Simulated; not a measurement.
Reactions of AlFGeH₄ (`[F][GeH2][AlH2]`).

Program: an electronic-structure code. Geometries: PBE0-D4/def2-TZVP. ΔE: electronic, gas phase. CBS: MP2 limit from def2 TZ/QZ plus the TZ coupled-cluster correction, frozen cores. This one scheme is used for every species. Double bonds are as drawn, so ΔE can hold a change between cis and trans. Elements past krypton have def2 core potentials. For Ge, In outer-core shells are correlated without core-valence functions, which leaves a few kJ/mol of doubt a bond. Scalar relativity is left out up to krypton. One conformer a species, not always the lowest. Close contacts that the SMILES don't draw, and that count in the energies: H···Al 1.95 Å in `CB[NH][AlH2]`.

Question: Order these by ΔE at CCSD(T)/CBS, lowest first. (Best estimate.)
A. `[F][GeH2][AlH2]` + `C#[C][AlH2]` → `[AlH2][GeH3]` + `C#[C][AlH][F]`
B. `[F][GeH2][AlH2]` + `CC(N)=O` → `[NH2][AlH][GeH2][F]` + `CC=O`
C. `[F][GeH2][AlH2]` + `N=C=O` → `O=C=[N][AlH2]` + `[F][GeH3]`
D. `[F][GeH2][AlH2]` + `C=[CH][InH2]` → `[F][GeH2][InH2]` + `C=[CH][AlH2]`
E. `[F][GeH2][AlH2]` + `N[SiH2][GeH3]` → `[AlH2][NH][SiH2][GeH3]` + `[F][GeH3]`
F. `[F][GeH2][AlH2]` + `CBN` → `CB[NH][AlH2]` + `[F][GeH3]`
G. `[F][GeH2][AlH2]` + `CCC(C)=O` → `C[C](=O)[GeH2][F]` + `C[CH2][AlH2]`
H. `[F][GeH2][AlH2]` + `C[SiH2]/C(F)=C\F` → `C[SiH2][GeH2][F]` + `F/C=[C](\F)[AlH2]`

Answer: A (-1.53 eV), C (-1.34 eV), E (-0.94 eV), B (-0.83 eV), F (-0.60 eV), D (-0.49 eV), H (-0.14 eV), G (+0.48 eV).

Largest T1 diagnostic: 0.018, for `N=C=O`.

Wall-clock times of runs on species here (4 to 13 atoms): PBE0-D4/def2-TZVP relaxation (23 runs), 3.8 s to 2.2 min each; PBE0-D4/def2-TZVP vibrational analysis (22 runs), 16 s to 3.2 min each. They ran on 2 to 4 threads of various AMD EPYC, Arm Neoverse and Intel Xeon processors (where recorded). Some hosts were shared with other jobs. The program was a development build.
